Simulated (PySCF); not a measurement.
Electron correlation in Zr⁺ (zirconium, charge +1)

[Kr] 4d2 5p1, one real determinant (an excited configuration). Computed with PySCF 2.14 in x2c-TZVPPall, with the spin-free X2C one-electron Hamiltonian (Gaussian nucleus). Frozen: [Ar] 3d10; 11 electrons correlated.

```csv
level,correlation energy (mhartree)
CCSD,-235.08
(T),-5.96
CCSD(T),-241.04
```

Diagnostics: T1 = 0.011, D1 = 0.0470, largest double amplitude 0.074.

The real determinant used has ⟨L²⟩ near 14 against 20 for a pure G term, so it mixes terms.

Cost of the coupled-cluster step: roughly 40 core-seconds, for 11 correlated electrons.

The basis was made for the ground configuration and has no added diffuse functions, which can raise the energy of the promoted electron.

The reference is one real determinant that mixes LS terms of this configuration.

This basis was not built for core-valence correlation, so the inner-shell part is incomplete.
